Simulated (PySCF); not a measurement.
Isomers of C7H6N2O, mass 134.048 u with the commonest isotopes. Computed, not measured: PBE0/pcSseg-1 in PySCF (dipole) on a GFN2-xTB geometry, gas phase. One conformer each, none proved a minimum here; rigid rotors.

**Question.** Order these by dipole moment, smallest first.
A. `[CH:1]#[C:2][c:3]1[n:4][n:5][c:6]([CH:7]2[CH2:8][CH2:9]2)[o:10]1` with N5–C6–C7–C8 -39°
B. `Nc1coc2cnccc12`
C. `[N:1]#[C:2][C@@:3]12[CH2:4][CH2:5][CH2:6][C@:7]1([C:8]#[N:9])[O:10]2` with C2–C3–C4–C5 167°, C3–C4–C5–C6 -31°, C4–C5–C6–C7 31°, C5–C6–C7–C8 -167°
D. `[CH:1]#[C:2][c:3]1[cH:4][n:5][n:6][cH:7][c:8]1[O:9][CH3:10]` with C7–C8–O9–C10 0°

**Answer.** A (3.38 D), B (4.18 D), D (4.57 D), C (6.34 D).

**Question.** Order these by out-of-plane moment Σ m c² = (Ia + Ib − Ic)/2, largest first.
A. `[N:1]#[C:2][C@@:3]12[CH2:4][CH2:5][CH2:6][C@:7]1([C:8]#[N:9])[O:10]2` with C2–C3–C4–C5 167°, C3–C4–C5–C6 -31°, C4–C5–C6–C7 31°, C5–C6–C7–C8 -167°
B. `[CH:1]#[C:2][c:3]1[n:4][n:5][c:6]([CH:7]2[CH2:8][CH2:9]2)[o:10]1` with N5–C6–C7–C8 -39°
C. `[CH:1]#[C:2][c:3]1[cH:4][n:5][n:6][cH:7][c:8]1[O:9][CH3:10]` with C7–C8–O9–C10 0°
D. `Nc1coc2cnccc12`

**Answer.** A (42.45 u·Å²), B (19.64 u·Å²), C (1.61 u·Å²), D (0.23 u·Å²).

**Question.** Order these by rotational constant A, smallest first.
A. `[N:1]#[C:2][C@@:3]12[CH2:4][CH2:5][CH2:6][C@:7]1([C:8]#[N:9])[O:10]2` with C2–C3–C4–C5 167°, C3–C4–C5–C6 -31°, C4–C5–C6–C7 31°, C5–C6–C7–C8 -167°
B. `Nc1coc2cnccc12`
C. `[CH:1]#[C:2][c:3]1[cH:4][n:5][n:6][cH:7][c:8]1[O:9][CH3:10]` with C7–C8–O9–C10 0°
D. `[CH:1]#[C:2][c:3]1[n:4][n:5][c:6]([CH:7]2[CH2:8][CH2:9]2)[o:10]1` with N5–C6–C7–C8 -39°

**Answer.** C (1634 MHz), A (1731 MHz), B (2779 MHz), D (5496 MHz).

```json
{"SMILES": "Nc1coc2cnccc12", "point group": "–", "Ia (u·Å²)": "181.87", "Ib (u·Å²)": "390.03", "Ic (u·Å²)": "571.44", "κ": "-0.57", "μa (D)": "3.70", "μb (D)": "1.65", "μc (D)": "1.04"}
{"SMILES": "N#C[C@@]12CCC[C@]1(C#N)O2", "point group": "Cs", "Ia (u·Å²)": "292.04", "Ib (u·Å²)": "325.20", "Ic (u·Å²)": "532.33", "κ": "0.55", "μa (D)": "6.28", "μb (D)": "0.01", "μc (D)": "0.90"}
{"SMILES": "C#Cc1nnc(C2CC2)o1", "point group": "near Cs", "Ia (u·Å²)": "91.96", "Ib (u·Å²)": "699.54", "Ic (u·Å²)": "752.22", "κ": "-0.98", "μa (D)": "0.90", "μb (D)": "3.25", "μc (D)": "0.05"}
{"SMILES": "C#Cc1cnncc1OC", "point group": "Cs", "Ia (u·Å²)": "309.28", "Ib (u·Å²)": "332.64", "Ic (u·Å²)": "638.70", "κ": "0.73", "μa (D)": "3.62", "μb (D)": "2.79", "μc (D)": "0.00"}
```

Cost: 4 timed runs behind this (PBE0/pcSseg-1 NMR shielding; inputs of 16 atoms) needed 24 s to 1.9 min of wall time each, on one thread of Arm Neoverse V2 (where recorded). Some hosts were shared with other jobs.
